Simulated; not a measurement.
A set of 12 reactions (carbene extrusion), with CCSD(T)/CBS values in kJ/mol:

```tsv
reaction	ΔE
`CB(O[SiH3])O[SiH3]` → `[SiH3]OBO[SiH3]` + `[CH2]` (triplet)	474.1
`[CH3][Sn]([F])([F])[SiH3]` → `[CH2]` (triplet) + `[F][SnH]([F])[SiH3]`	482.3
`C[SiH](Cl)S[SiH2]Cl` → `[CH2]` (triplet) + `Cl[SiH2]S[SiH2]Cl`	490.9
`Cc1ccsc1` → `[CH2]` (triplet) + `c1ccsc1`	445.1
`C[SiH](O)[SiH2]O` → `[CH2]` (triplet) + `O[SiH2][SiH2]O`	484.1
`O=COCF` → `[CH]F` + `O=CO`	346.9
`[CH3][InH][O][SiH3]` → `[CH2]` (triplet) + `[SiH3][O][InH2]`	468.4
`FC[SiH3]` → `[CH2]` (triplet) + `F[SiH3]`	229.1
`C[O][GeH2][SeH]` → `[CH2]` (triplet) + `[OH][GeH2][SeH]`	382.0
`F[CH2][GaH][F]` → `[CH2]` (triplet) + `[F][GaH][F]`	268.0
`C=C(N)[Te]C` → `[CH2]` (triplet) + `C=C(N)[TeH]`	448.4
`C=COCOC` → `[CH2]` (triplet) + `C=COCO`	396.5
```

Computed with an electronic-structure code on PBE0-D4/def2-TZVP structures; ΔE is electronic, products minus reactants. CBS: MP2 limit from def2 TZ/QZ plus the TZ coupled-cluster correction, frozen cores. Small cases extrapolate CCSD(T) itself. DFT in def2-TZVPP. Triplets are unrestricted, without spin–orbit coupling. Elements past krypton have def2 core potentials. For Ga, Ge, In, Se, Sn, Te outer-core shells are correlated without core-valence functions, which leaves a few kJ/mol of doubt a bond. Scalar relativity is left out up to krypton. Each species was taken in one conformer, which may not be the lowest.

(1) Give the mean, mean absolute and largest difference (level minus CCSD(T)/CBS, kJ/mol) for: PBE-D4, r2SCAN-D4, PBE0-D4, ωB97X-V, PBE, r2SCAN, PBE0, HF/def2-TZVPP, SCS-MP2/def2-TZVPP, CCSD(T)/def2-TZVPP, HF/def2-QZVPP, SCS-MP2/def2-QZVPP, MP2/CBS(def2), CCSD/CBS(def2). (An estimate is asked.)

The largest T1 diagnostic in the set is 0.018, for `[CH]F` (customary mark 0.02).

CCSD(T)/CBS is a level of theory with its own doubt, and the functionals carry their triple-zeta basis error, so these figures describe this set and don't rank the functionals.

Answers

(1) The calculation gave: 
```csv
level,mean,mean absolute,largest
PBE-D4,9.1,9.1,28.6
r2SCAN-D4,-18.0,21.5,-27.2
PBE0-D4,0.3,6.1,21.0
ωB97X-V,10.1,10.1,21.9
PBE,2.5,5.4,23.5
r2SCAN,-19.8,23.1,-29.3
PBE0,-5.4,9.5,16.3
HF/def2-TZVPP,-141.4,141.4,-160.4
SCS-MP2/def2-TZVPP,0.4,2.8,-8.2
CCSD(T)/def2-TZVPP,-11.4,11.4,-15.5
HF/def2-QZVPP,-141.7,141.7,-160.2
SCS-MP2/def2-QZVPP,7.8,7.8,11.3
MP2/CBS(def2),12.7,12.7,21.8
CCSD/CBS(def2),-11.0,11.0,-13.2
```

Wall-clock times of runs on species here (3 to 15 atoms): PBE-D4/def2-TZVPP single point (26 runs), 0.5 to 13 s each on 2 to 4 threads, plus one NVIDIA H100 GPU for 3 of the runs; wB97X-V/def2-TZVPP single point (26 runs), 0.96 to 30 s each on 2 to 4 threads, plus one NVIDIA H100 GPU for 3 of the runs; CCSD(T)/def2-QZVPP single point (6 runs), 5.5 s to 8 min each on 2 to 4 threads, plus one NVIDIA H100 GPU for one of the runs; PBE0-D4/def2-TZVP vibrational analysis (15 runs), 1.9 s to 3.8 min each on 2 to 4 threads, plus one NVIDIA H100 GPU for one of the runs. They ran on various AMD EPYC, Arm Neoverse and Intel Xeon processors (where recorded). Some hosts and some GPUs were shared with other jobs. The program was a development build.
